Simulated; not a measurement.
Results of a calculation; reference values are marked as such.
Md II, 100 electrons, occupied as [Rn] 5f13 7s1.

Level of theory: scalar-relativistic Kohn-Sham, LDA (Slater exchange, Perdew-Wang correlation), spin-unpolarised, spherical densities, point nucleus (a radial shooting solver on a logarithmic mesh with Libxc functionals).

Energy parts (eV):
total: -969719.94
kinetic: 1198779.10
electron-nucleus: -2509073.62
Hartree: 355388.04
exchange-correlation: -14813.46

Orbitals (lengths in bohr, moments of r in powers of bohr; r(max) is where P^2 peaks):
\begin{tabular}{lrrrrr}
orbital & occ. & eigenvalue (eV) & <r^4> & <r> & r(max) \\ \hline
1s & 2 & -146592.9 & 1.161e-07 & 0.01177 & 0.006747 \\
2s & 2 & -28447.69 & 0.00001514 & 0.04941 & 0.04145 \\
2p & 6 & -22696.82 & 0.00001548 & 0.04752 & 0.03661 \\
3s & 2 & -7391.597 & 0.0005335 & 0.1279 & 0.1183 \\
3p & 6 & -5831.129 & 0.0006946 & 0.1347 & 0.1237 \\
3d & 10 & -4682.724 & 0.0005443 & 0.1231 & 0.1016 \\
4s & 2 & -1983.740 & 0.01031 & 0.2745 & 0.2623 \\
4p & 6 & -1476.932 & 0.01522 & 0.3005 & 0.2856 \\
4d & 10 & -1039.657 & 0.01864 & 0.3104 & 0.2880 \\
4f & 14 & -599.9064 & 0.01868 & 0.2996 & 0.2456 \\
5s & 2 & -462.5663 & 0.1652 & 0.5548 & 0.5320 \\
5p & 6 & -299.1297 & 0.2856 & 0.6318 & 0.5980 \\
5d & 10 & -148.5072 & 0.5496 & 0.7294 & 0.6660 \\
5f & 13 & -12.5620 & 5.223 & 1.086 & 0.8050 \\
6s & 2 & -69.3714 & 4.106 & 1.226 & 1.115 \\
6p & 6 & -32.5293 & 12.41 & 1.583 & 1.373 \\
7s & 1 & -9.9996 & 256.1 & 3.406 & 2.951 \\
\end{tabular}

The highest occupied level is 7s at -10.000 eV. For comparison, the ionisation energy in NIST's Atomic Spectra Database is 12.4 eV (semi-empirical). In exact Kohn-Sham theory the highest level is minus the ionisation energy, but local and semilocal functionals leave it too shallow, through self-interaction and a potential that decays too fast; potentials with the right tail come closer.

Beside tabulated values, note that spin-unpolarised runs miss the spin-polarisation part of the exchange energy of open shells, and scalar-relativistic runs lack spin-orbit coupling.

The calculation behind this needed 0.21 s (wall time) on one thread (processor not recorded).
